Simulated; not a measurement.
Reactions of C2H8BNSi (`CB1CN1[SiH3]`).

Isolated molecules relaxed with PBE0-D4/def2-TZVP; ΔE leaves out vibrations. CCSD(T)/CBS adds triple-zeta CCSD(T) − MP2 to the extrapolated MP2 energy (def2 sets, frozen cores). This one scheme is used for every species. DFT in def2-TZVPP. For Ge outer-core shells are correlated without core-valence functions, which leaves a few kJ/mol of doubt a bond. Scalar relativity is left out up to krypton. One conformer a species, not always the lowest.

```tsv
reaction	ωB97X-V (kcal/mol)	B2PLYP (kcal/mol)
`CB1CN1[SiH3]` + `C=C(N)S` → `C=C(N)S[SiH3]` + `CB1CN1`	2.5	3.8
`CB1CN1[SiH3]` + `[CH3][GeH]([F])[Cl]` → `[CH3][Ge]([F])([SiH3])[Cl]` + `CB1CN1`	12.8	13.8
`CB1CN1[SiH3]` + `F[SiH2]C(F)Cl` → `C[Si@H](F)[C@@H](F)Cl` + `[SiH3]N1BC1`	-1.6	-1.0
`CB1CN1[SiH3]` → `CN1CB[SiH2]1`	38.3	41.5
`CB1CN1[SiH3]` + `O[SiH](F)F` → `F[SiH](F)O[SiH3]` + `CB1CN1`	-7.5	-7.6
`CB1CN1[SiH3]` + `C#CO` → `C#CO[SiH3]` + `CB1CN1`	-4.2	-4.7
`CB1CN1[SiH3]` + `CB(N)Cl` → `CNB(C)Cl` + `[SiH3]N1BC1`	19.5	20.0
`CB1CN1[SiH3]` + `[OH][Al]([OH])[F]` → `[OH][Al]([F])[O][SiH3]` + `CB1CN1`	-8.5	-8.7
`CB1CN1[SiH3]` + `[OH][GeH2][SH]` → `[SiH3][O][GeH2][SH]` + `CB1CN1`	-6.8	-6.4
```

(1) Give the CCSD(T)/CBS values in the same order. (Estimate.)

Largest T1 diagnostic: 0.013, for `[SiH3]N1BC1`.

Answers

(1) The program gave: 2.7, 13.2, -1.6, 39.4, -7.2, -4.0, 19.7, -8.2, -6.6 kcal/mol.

Wall times of runs on species here: PBE0-D4/def2-TZVP vibrational analysis (16 runs), 10 s to 2.7 min each. They ran on 2 to 4 threads of various AMD EPYC, Arm Neoverse and Intel Xeon processors (where recorded), plus one NVIDIA H100 GPU for one of the runs. Some shared hosts and GPUs; development build.
